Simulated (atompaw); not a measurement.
Scattering properties, PAW (atompaw) potential for Zr (Z = 40)

```json
{
 "Element": "zirconium",
 "Generator": "atompaw 4.2.0.5",
 "Type": "PAW",
 "Functional": "PBE",
 "Relativity": "scalar-relativistic",
 "Frozen core": "[Ar] 3d10",
 "Valence charge": "12",
 "Reference configuration": "4s2 4p6 4d2 5s2 5p0",
 "Partial waves": "4s (bound): rc 1.30 bohr; 5s (bound): rc 2.80 bohr; 4p (bound): rc 1.95 bohr; 5p (bound, empty): rc 2.80 bohr; 4d (bound): rc 2.80 bohr; 4d channel at 3.55 Ry: rc 2.80 bohr",
 "Local potential": "troulliermartins scheme with l = 3 at 1 Ry, radius 2.60 bohr",
 "Core correction": "smooth core density matched at 2.45 bohr",
 "Augmentation charge": "sinc compensation charge, radius 2.70 bohr; PAW radius 2.80 bohr; waves and projectors: custom rrkj vanderbiltortho"
}
```

The phase is arctan(r·u′/u) with u = r·R(r), unwrapped; energies in Ry, scanned from -6 to 5 Ry. A pole is an energy at which the radial function vanishes at the test radius. The pseudo phase is shifted by a multiple of π to meet the all-electron one at the reference energy, and phase errors are pseudo minus all-electron; the curves can meet again beyond the range given. Levels narrower than the energy grid can be missing from the lists of poles.

```json
{"channel": "s", "radius (bohr)": "2.81", "reference energy (Ry)": "-0.33", "poles, all-electron": "-3.97, 2.29", "poles, pseudo": "-3.97, 1.87", "unbroken range about the reference energy with phases within 0.05 rad": "below 2.0", "phase error 1 Ry above the reference energy (rad)": "-0.020"}
{"channel": "p", "radius (bohr)": "2.81", "reference energy (Ry)": "-0.11", "poles, all-electron": "-2.29, 3.40", "poles, pseudo": "-2.29, 2.85", "unbroken range about the reference energy with phases within 0.05 rad": "below 2.8", "phase error 1 Ry above the reference energy (rad)": "-0.045"}
{"channel": "d", "radius (bohr)": "2.81", "reference energy (Ry)": "-0.26", "poles, all-electron": "0.26", "poles, pseudo": "0.26", "unbroken range about the reference energy with phases within 0.05 rad": "the whole range", "phase error 1 Ry above the reference energy (rad)": "-0.000"}
```

Phases in the d channel:

| E (Ry) | all-electron | pseudo |
| --- | --- | --- |
| -6.00 | 1.424 | 1.424 |
| -5.76 | 1.421 | 1.420 |
| -5.52 | 1.417 | 1.417 |
| -5.28 | 1.414 | 1.413 |
| -5.04 | 1.410 | 1.409 |
| -4.80 | 1.406 | 1.405 |
| -4.56 | 1.401 | 1.401 |
| -4.32 | 1.396 | 1.396 |
| -4.08 | 1.391 | 1.390 |
| -3.84 | 1.385 | 1.384 |
| -3.60 | 1.378 | 1.378 |
| -3.36 | 1.371 | 1.370 |
| -3.12 | 1.362 | 1.362 |
| -2.88 | 1.352 | 1.352 |
| -2.64 | 1.341 | 1.341 |
| -2.40 | 1.328 | 1.328 |
| -2.16 | 1.312 | 1.312 |
| -1.92 | 1.292 | 1.291 |
| -1.68 | 1.266 | 1.265 |
| -1.44 | 1.230 | 1.230 |
| -1.20 | 1.176 | 1.176 |
| -0.96 | 1.085 | 1.085 |
| -0.72 | 0.891 | 0.891 |
| -0.48 | 0.280 | 0.280 |
| -0.24 | -0.936 | -0.936 |
| 0.00 | -1.393 | -1.393 |
| 0.24 | -1.560 | -1.560 |
| 0.48 | -1.651 | -1.651 |
| 0.72 | -1.718 | -1.718 |
| 0.96 | -1.777 | -1.777 |
| 1.20 | -1.840 | -1.840 |
| 1.44 | -1.915 | -1.915 |
| 1.68 | -2.017 | -2.017 |
| 1.92 | -2.176 | -2.175 |
| 2.16 | -2.457 | -2.456 |
| 2.40 | -2.969 | -2.967 |
| 2.64 | -3.608 | -3.607 |
| 2.88 | -4.035 | -4.034 |
| 3.12 | -4.262 | -4.262 |
| 3.36 | -4.393 | -4.393 |
| 3.60 | -4.476 | -4.476 |
| 3.84 | -4.534 | -4.534 |
| 4.08 | -4.577 | -4.577 |
| 4.32 | -4.611 | -4.611 |
| 4.56 | -4.639 | -4.638 |
| 4.80 | -4.662 | -4.661 |

Time and hardware: the atompaw run behind this took 7.2 s of wall time on one thread (processor not recorded).
